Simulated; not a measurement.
Reactions of ClFH2MoN2 (`[NH]=[Mo](=[NH])([F])[Cl]`).

Computed with an electronic-structure code on PBE0-D4/def2-TZVP structures; ΔE is electronic, products minus reactants. CCSD(T)/CBS is the MP2 limit (def2-TZVPP, def2-QZVPP) plus CCSD(T) − MP2 in def2-TZVPP, frozen cores. This one scheme is used for every species. DFT in def2-TZVPP. Elements past krypton have def2 core potentials. For Mo, V outer-core shells are correlated without core-valence functions, which leaves a few kJ/mol of doubt a bond. Scalar relativity is left out up to krypton. One conformer a species, not always the lowest.

```json
{"reaction": "`[NH]=[Mo](=[NH])([F])[Cl]` + `[NH]=[V]([NH2])([OH])[OH]` → `[NH]=[Mo](=[NH])([NH2])[Cl]` + `[NH]=[V]([OH])([OH])[F]`", "LDA (SPW92) (kcal/mol)": "-7.7", "CCSD/CBS(def2) (kcal/mol)": "-6.5", "ωB97X-V (kcal/mol)": "-7.2"}
{"reaction": "`[NH]=[Mo](=[NH])([F])[Cl]` + `O=C=N[SiH2]O` → `[NH]=[Mo](=[NH])([OH])[Cl]` + `O=C=N[SiH2]F`", "LDA (SPW92) (kcal/mol)": "-2.5", "CCSD/CBS(def2) (kcal/mol)": "-3.5", "ωB97X-V (kcal/mol)": "-2.2"}
{"reaction": "`[NH]=[Mo](=[NH])([F])[Cl]` + NH₃ → `[NH]=[Mo](=[NH])([NH2])[Cl]` + H–F", "LDA (SPW92) (kcal/mol)": "10.6", "CCSD/CBS(def2) (kcal/mol)": "10.1", "ωB97X-V (kcal/mol)": "13.3"}
{"reaction": "`[NH]=[Mo](=[NH])([F])[Cl]` + CH₄ → `[CH3][Mo](=[NH])(=[NH])[F]` + HCl", "LDA (SPW92) (kcal/mol)": "32.9", "CCSD/CBS(def2) (kcal/mol)": "31.8", "ωB97X-V (kcal/mol)": "33.1"}
{"reaction": "`[NH]=[Mo](=[NH])([F])[Cl]` + H₂O → `[NH]=[Mo](=[NH])([OH])[Cl]` + H–F", "LDA (SPW92) (kcal/mol)": "6.0", "CCSD/CBS(def2) (kcal/mol)": "6.4", "ωB97X-V (kcal/mol)": "7.6"}
{"reaction": "`[NH]=[Mo](=[NH])([F])[Cl]` + HCl → `[NH]=[Mo](=[NH])([Cl])[Cl]` + H–F", "LDA (SPW92) (kcal/mol)": "-2.0", "CCSD/CBS(def2) (kcal/mol)": "-4.9", "ωB97X-V (kcal/mol)": "-0.6"}
{"reaction": "`[NH]=[Mo](=[NH])([F])[Cl]` + `[CH3][Al]1[CH2][O]1` → `[CH3][Mo](=[NH])(=[NH])[F]` + `[Cl][Al]1[CH2][O]1`", "LDA (SPW92) (kcal/mol)": "0.7", "CCSD/CBS(def2) (kcal/mol)": "-4.2", "ωB97X-V (kcal/mol)": "-2.5"}
{"reaction": "`[NH]=[Mo](=[NH])([F])[Cl]` + NH₃ → `[NH]=[Mo](=[NH])([NH2])[F]` + HCl", "LDA (SPW92) (kcal/mol)": "12.8", "CCSD/CBS(def2) (kcal/mol)": "15.3", "ωB97X-V (kcal/mol)": "14.4"}
{"reaction": "`[NH]=[Mo](=[NH])([F])[Cl]` + H–F → `[NH]=[Mo](=[NH])([F])[F]` + HCl", "LDA (SPW92) (kcal/mol)": "1.8", "CCSD/CBS(def2) (kcal/mol)": "4.8", "ωB97X-V (kcal/mol)": "0.6"}
{"reaction": "`[NH]=[Mo](=[NH])([F])[Cl]` + `OC([SiH3])Cl` → `[NH]=[Mo](=[NH])([OH])[F]` + `[SiH3]C(Cl)Cl`", "LDA (SPW92) (kcal/mol)": "8.3", "CCSD/CBS(def2) (kcal/mol)": "8.6", "ωB97X-V (kcal/mol)": "7.8"}
```

Q: Give the CCSD(T)/CBS values in the same order. (An estimate is asked.)

A: Computed: -6.4, -3.7, 9.5, 32.6, 5.9, -5.6, -3.2, 15.5, 5.4, 8.4 kcal/mol.

Largest T1 diagnostic: 0.030, for `[NH]=[V]([NH2])([OH])[OH]`, so its coupled-cluster energy is less sure.

Wall-clock times of runs on species here (2 to 10 atoms): CCSD(T)/def2-QZVPP single point (5 runs), 0.75 to 10 s each on 2 threads; PBE0-D4/def2-TZVPP single point (21 runs), 0.15 to 7 s each on 2 to 4 threads; wB97X-V/def2-TZVPP single point (21 runs), 0.4 to 16 s each on 2 to 4 threads; PBE0-D4/def2-TZVP relaxation (21 runs), 0.65 s to 1.7 min each on 2 to 4 threads; CCSD(T)/def2-TZVPP single point (21 runs), 0.25 s to 6.2 min each on 2 to 4 threads, plus one NVIDIA H100 GPU for one of the runs; PBE0-D4/def2-TZVP vibrational analysis (21 runs), 0.8 s to 7.5 min each on 2 to 4 threads. They ran on various AMD EPYC, Arm Neoverse and Intel Xeon processors (where recorded). Some hosts and some GPUs were shared, so the times are rough. The program was a development build.
